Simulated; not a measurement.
`C=C[Si](F)(F)Cl` + H₂ → `F[SiH](F)Cl` + `C=C`  (hydrogenolysis of the Si–C bond)

Computed with an electronic-structure code on PBE0-D4/def2-TZVP structures; ΔE is electronic, products minus reactants. CCSD(T)/CBS is the MP2 limit (def2-TZVPP, def2-QZVPP) plus CCSD(T) − MP2 in def2-TZVPP, frozen cores. This one scheme is used for every species. Functionals use def2-TZVPP. Each species was taken in one conformer, which may not be the lowest.

| level | ΔE (kcal/mol) |
| --- | --- |
| r2SCANh | -1.3 |
| LC-ωPBE | -2.9 |

(1) What does CCSD(T)/CBS give? (Estimate.)

Largest T1 diagnostic among the species: 0.011.

Answers

(1) The program gave: -1.7 kcal/mol. The listed levels differ from it by 0.4, -1.2 kcal/mol.

At CCSD(T), def2-SVP lies −1.7 kcal/mol from the extrapolated value and def2-TZVPP −0.4 kcal/mol. In def2-TZVPP, CCSD(T) changes the Hartree–Fock value by +5.2 kcal/mol (the triples alone add +1.2 kcal/mol) and MP2 changes it by +6.4 kcal/mol.

CCSD(T)/CBS has its own doubt, a few kJ/mol and more with outer-core shells, so smaller differences from it don't rank the levels.

Wall times of runs on species here (2 to 9 atoms): LC-wPBE/def2-TZVPP single point, 0.65 s on 2 threads; PBE0-D4/def2-TZVP vibrational analysis (4 runs), 0.15 s to 2.5 min each on 2 to 4 threads. The processor was AMD EPYC 7R13 (where recorded). Some hosts were shared, so the times are rough. The program was a development build.
